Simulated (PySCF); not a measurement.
**No(NC)2 at several levels of theory**

Computed with PySCF 2.14.0 (density fitting, no spin-orbit coupling) at the geometry relaxed with PBE0:

```xyz
5
No(NC)2 (singlet)
No    1.0218   -0.0547    0.0000
N    -0.1512    0.0081    1.8912
C    -0.6351    0.0340    2.9688
N    -0.1512    0.0081   -1.8912
C    -0.6351    0.0340   -2.9688
```

| level | basis | state | HOMO (eV) | gap (eV) | charge on No1 (e) | population of f-type functions on No1 (core shells left out) | dipole about the centre of mass (D) | largest force component (eV/Å) |
| --- | --- | --- | --- | --- | --- | --- | --- | --- |
| PBE0 | No Stuttgart RSC 1997 with ECP60, N def2-SVP, C def2-SVP | singlet | -7.54 | 4.90 | 1.12 | 13.97 | 8.48 | 0.01 |
| TPSSh | the same | singlet | -6.72 | 3.79 | 1.10 | 13.96 | 8.39 | 0.58 |
| BLYP | the same | singlet | -5.76 | 2.23 | 0.95 | 13.92 | 7.93 | 1.23 |
| M06-L | the same | singlet | -5.98 | 3.56 | 1.22 | 13.96 | 8.70 | 0.44 |
| PBE0 | No Stuttgart RSC 1997 with ECP60, N def2-TZVP, C def2-TZVP | singlet | -7.73 | 4.93 | 1.32 | 13.96 | 8.59 | 0.79 |
| PBE0 | No cc-pVDZ-X2C, N x2c-SVPall, C x2c-SVPall | singlet | -7.62 | 4.64 | 0.93 | 14.02 | 8.55 | 1.54 |

Charges are Mulliken's, which hang on the basis. The relaxation used the grid (50, 194), these runs (75, 302) or, all-electron (x2c bases, spin-free X2C Hamiltonian), (99, 590).

Task: What does TPSS with No Stuttgart RSC 1997 with ECP60, N def2-SVP, C def2-SVP give here?

Result: state singlet, HOMO (eV) -5.87, gap (eV) 2.62, charge on No1 (e) 1.05, population of f-type functions on No1 (core shells left out) 13.94, dipole about the centre of mass (D) 8.24, largest force component (eV/Å) 1.12. Time: 9.9 s on 4 threads of Intel(R) Xeon(R) Platinum 8488C (Sapphire Rapids), with other jobs on the host, from an already converged density.

In the first row's basis the gap widens with exact exchange: 2.2 to 3.6 eV for BLYP, TPSS, M06-L (none); 3.8 to 4.9 eV for TPSSh, PBE0 (a fixed share).

No frequency check is given that shows the relaxed geometry to be a minimum, and it was reached by following one of several unstable modes of a saddle point.
